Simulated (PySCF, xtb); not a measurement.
C3H9Al, SMILES [AlH]([CH3])[CH2]C.

GFN2-xTB run with xtb at its own geometry gives an orbital gap of 4.48 eV and a dipole moment of 1.17 D.

The structure is a stationary point at r2SCAN-D4/def2-SVP. The structure was generated by enumeration; whether it is a known compound was not checked. Other conformers were not sampled.

**Question.** What does PBE/def2-TZVP (PySCF) give? (The exact figures need the calculation; the answer reports its results.)

**Answer.** gap 4.44 eV (levels -6.08 and -1.63 eV), dipole 0.76 D.
